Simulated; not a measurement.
Cost and result for the atomization energy of C$_{3}$H$_{10}$SSi (`CCS[SiH2]C`) (15 atoms, 14 bonds).

Z-matrix (Å, degrees):
```
C
C 1 1.515
H 1 1.092 2 111.0
H 1 1.093 2 110.2 3 -119.8
H 1 1.092 2 111.0 3 120.2
S 2 1.827 1 109.6 3 -59.8
H 2 1.092 1 110.5 3 60.4
H 2 1.092 1 110.7 3 -179.6
Si 6 2.129 2 100.0 1 -173.1
C 9 1.868 6 113.2 2 -65.1
H 9 1.486 6 104.8 2 173.9
H 9 1.491 6 109.3 2 56.8
H 10 1.094 9 110.2 6 -178.5
H 10 1.092 9 110.6 6 -58.4
H 10 1.092 9 111.2 6 62.0
```

Charge 0, multiplicity 1. All single points use the PBE0-D4/def2-TZVP geometry. It is one conformer, not always the lowest. Program: an electronic-structure code. All runs use 2 threads of an AMD EPYC 7R13 on a shared host and a share of an NVIDIA H100 80 GB. Times are those of one run each, without the atoms' runs, and a repeat can differ threefold. Electronic energies, without spin–orbit coupling; frozen cores. CCSD(T)/CBS adds CCSD(T) − MP2 in def2-TZVPP to the MP2 limit, and its time is that of the two runs behind it. T1 = 0.010. B3LYP takes the VWN-RPA correlation (the form of Gaussian; ORCA's B3LYP/G).

CCSD(T)/CBS is a level of theory with its own doubt, some kJ/mol a heavy atom from the limit and from the frozen cores, so smaller differences don't rank the functionals.

| level | functions | wall time | atomization (kcal/mol) | difference from CCSD(T)/CBS | per bond |
| --- | --- | --- | --- | --- | --- |
| PBE-D4/def2-TZVPP (with forces) | 317 | 2.5 s | 1311.8 | 12.3 | 0.9 |
| PBE0-D4/def2-TZVPP | 317 | 2.7 s | 1301.6 | 2.1 | 0.2 |
| r2SCAN-D4/def2-TZVPP (with forces) | 317 | 2.8 s | 1301.7 | 2.2 | 0.2 |
| B3LYP-D4/def2-TZVPP (with forces) | 317 | 2.8 s | 1298.4 | -1.1 | -0.1 |
| B2PLYP/def2-TZVPP | 317 | 3 s | 1283.3 | -16.2 | -1.2 |
| ωB97X-V/def2-TZVPP | 317 | 3.4 s | 1303.7 | 4.2 | 0.3 |
| MP2/def2-QZVPP | 611 | 4 s | 1293.6 | -5.9 | -0.4 |
| ωB97M-V/def2-TZVPP (with forces) | 317 | 4.5 s | 1303.3 | 3.8 | 0.3 |
| CCSD(T)/def2-TZVPP | 317 | 4.6 s | 1269.1 | -30.4 | -2.2 |
| CCSD(T)/CBS(def2) | – | 8.6 s | 1299.5 | 0.0 | 0.0 |

In def2-TZVPP, CCSD(T) changes the Hartree–Fock value by +286.4 kcal/mol (the triples alone add +14.8 kcal/mol) and MP2 changes it by +293.0 kcal/mol; breaking electron pairs costs correlation energy, which Hartree–Fock lacks. The D4 term adds +12.5 kcal/mol with B3LYP and +6.6 kcal/mol with PBE0; it sums over pairs of atoms, weighted by their polarisabilities, and B3LYP, whose exchange is more repulsive, gets the larger term. From PBE to PBE0 (25 % exact exchange), in def2-TZVPP and without D4, the atomization energy moves by −9.1 kcal/mol: exact exchange takes away binding that semilocal exchange gives to molecules.
